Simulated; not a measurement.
Consider the formal exchange of groups at the Sb–H bond: `[NH2][SbH2]` + `OC(O)=CF` → `[NH2][SbH][OH]` + `O/C=C\F`.

Calculated with an electronic-structure code (gas phase, PBE0-D4/def2-TZVP geometries, no zero-point term in ΔE). CBS: MP2 limit from def2 TZ/QZ plus the TZ coupled-cluster correction, frozen cores. DFT in def2-TZVPP. HSE06 is defined as in plane-wave codes. Elements past krypton have def2 core potentials. For Sb outer-core shells are correlated without core-valence functions, which leaves a few kJ/mol of doubt a bond. One conformer a species, not always the lowest.

`[NH2][SbH2]`:

```xyz
6

N     0.039    0.379    0.983
Sb    0.498   -0.933   -0.505
H    -0.560    1.140    0.690
H    -0.409   -0.091    1.759
H    -0.897   -0.738   -1.498
H     1.328    0.243   -1.429
```

`OC(O)=CF`:

```xyz
8

O     1.340   -0.225   -0.294
C     0.117   -0.096    0.258
O     0.053   -0.561    1.512
C    -0.926    0.456   -0.354
F    -0.729    0.971   -1.596
H     1.297    0.093   -1.204
H     0.768   -1.196    1.630
H    -1.919    0.559    0.047
```

`[NH2][SbH][OH]`:

Z-matrix (Å, degrees):
```
N
Sb 1 2.009
H 1 1.008 2 119.1
H 1 1.008 2 116.3 3 -137.1
O 2 1.970 1 97.6 3 -79.8
H 2 1.715 1 96.2 3 9.6
H 5 0.961 2 111.0 1 -87.2
```

`O/C=C\F`:

Z-matrix (Å, degrees):
```
C
C 1 1.324
O 1 1.348 2 125.6
H 1 1.081 2 120.5 3 -180.0
F 2 1.351 1 119.8 3 0.0
H 2 1.079 1 125.7 3 180.0
H 3 0.964 1 108.7 2 0.0
```

```
             level  ΔE (kJ/mol)  difference from CCSD(T)/CBS
       LDA (SPW92)        -53.7                         32.8
            PBE-D4        -71.6                         14.9
         revPBE-D4        -72.8                         13.7
        r2SCAN0-D4        -66.7                         19.8
           ωB97X-V        -71.3                         15.2
              BLYP        -82.2                          4.3
             HSE06        -65.0                         21.5
         CAM-B3LYP        -72.0                         14.5
RPA@PBE/def2-TZVPP        -72.6                         13.9
      MP2/def2-SVP        -44.9                         41.6
     CCSD/def2-SVP        -37.6                         48.9
SCS-MP2/def2-TZVPP        -81.8                          4.7
   CCSD/def2-TZVPP        -72.2                         14.3
SCS-MP2/def2-QZVPP        -90.3                         -3.8
      HF/CBS(def2)        -71.5                         15.0
     MP2/CBS(def2)        -94.4                         -7.9
       CCSD(T)/CBS        -86.5                            0
```

Largest T1 diagnostic among the species: 0.014.

From r2SCAN to r2SCAN0 (25 % exact exchange), in def2-TZVPP and without D4, ΔE moves by +6.2 kJ/mol. In def2-TZVPP, CCSD(T) changes the Hartree–Fock value by −7.6 kJ/mol (the triples alone add −1.6 kJ/mol) and MP2 changes it by −15.5 kJ/mol.

CCSD(T)/CBS has its own doubt, a few kJ/mol and more with outer-core shells, so smaller differences from it don't rank the levels.

Wall-clock times of runs on species here (6 to 8 atoms): revPBE-D4/def2-TZVPP single point (4 runs), 1 to 1.8 s each; PBE0-D4/def2-TZVPP single point (4 runs), 1.1 to 2.4 s each; r2SCAN0-D4/def2-TZVPP single point (4 runs), 1.9 to 4.6 s each; wB97X-V/def2-TZVPP single point (4 runs), 3.4 to 7.5 s each; PBE0-D4/def2-TZVP relaxation (4 runs), 15 to 32 s each; PBE0-D4/def2-TZVP vibrational analysis (4 runs), 32 to 80 s each. They ran on 2 threads of various Arm Neoverse and Intel Xeon processors. The hosts were shared, so the times are rough. The program was a development build.
